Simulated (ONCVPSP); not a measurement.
## Pseudopotential generation for lanthanum (La): ONCV, PBE, scalar-relativistic.

```
Element                 : La
Generator               : ONCVPSP 4.0.1
Type                    : optimised norm-conserving Vanderbilt (ONCV)
Functional              : PBE
Relativity              : scalar-relativistic
Frozen core             : [Kr] 4d10
Valence charge          : 11
Reference configuration : 5s2 5p6 5d1 (charge +2)
Partial waves           : 5s: rc 1.70 bohr, ncon 4, nbas 8, qcut 3.1 1/bohr, 2 projectors, debl 3.1 Ha; 5p: rc 2.65 bohr, ncon 3, nbas 6, qcut 4.8 1/bohr, 2 projectors, debl 1.6 Ha; 5d: rc 3.30 bohr, ncon 4, nbas 8, qcut 4.9 1/bohr, 2 projectors, debl 3.4 Ha; f scattering state at 0.18 Ha: rc 3.55 bohr, ncon 4, nbas 8, qcut 3.1 1/bohr, 1 projector
Local potential         : polynomial inside 1.10 bohr (lpopt 4, dvloc0 3 Ha)
Core correction         : none
```

In the f channel the program set the typed energies aside and used -0.624 Ha.

All-electron outer shells of the reference configuration (PBE, scalar-relativistic, ld1.x):

```
shell  level (eV)  outermost node (bohr)  outermost maximum (bohr)
   5p      -34.92                   0.83                      1.58
   5d      -14.70                   0.95                      2.13
```

**Question.** Estimate the cutoffs (Ha) at which the residual kinetic energy of the hardest occupied pseudo-wave falls to 1 and 0.1 mHa per electron.

**Answer.** 57 Ha and 66 Ha.

**Question.** What does a ghost test show?

**Answer.** No bound ghost flagged; GHOST(+) flagged for s at 53.3 eV, p at 78.9 eV.

**Question.** Which valence shell sets the plane-wave cutoff?

**Answer.** 5s: 57 Ha for 1 mHa per electron, against 6 Ha for 5d.

**Question.** Tests: 5s2 5p6 5d1 6s2; 5s2 5p6 5d1 6s1; 5s2 5p6 5d0; 5s2 5p6 5d0 6s2. Which has the largest error in its energy relative to the reference configuration, and how large is it?

**Answer.** 5s2 5p6 5d1 6s2, with +6.9 meV (all-electron minus pseudo) on -16.85 eV.

Time and hardware: the ONCVPSP run behind this needed 6.4 s of wall time on one thread (processor not recorded).
